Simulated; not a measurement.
Q: Charge is removed step by step from the 4s down level of the gallium ion Ga+, starting from [Ar] 3d10 4s(up 1, down 1). All-electron calculation, scalar-relativistic Kohn-Sham, PBE, spin-polarised, spherical densities, finite nucleus; Fermi nuclear charge, rms radius 3.9973 fm. Program: a radial shooting solver on a logarithmic mesh with Libxc functionals. At the starting occupation the eigenvalue is -16.332 eV. Estimate the energy to remove one whole electron from this level, the eigenvalue at the end, and how far E(n) bends from a straight line.

A: Delta-SCF 20.790 eV; final eigenvalue -25.294 eV; the deviation from the straight line is -1.127 eV at 0.5 electron removed, the largest on the grid computed. Slater's transition state (half an electron removed) gives 20.769 eV. Integrating minus the eigenvalue over the occupation (Janak's theorem) gives 20.792 eV. In this scalar-relativistic scheme the density is built from large components alone, so the theorem holds only approximately. The mean slope of the eigenvalue, de/dn, is 8.96 eV per electron. Ionisation energy of Ga+ in the NIST Atomic Spectra Database: 20.515 eV (measured).

Timing: 9 timed runs behind this took 0.12 to 0.14 s of wall time each (median 0.13 s), on one thread (processor not recorded).
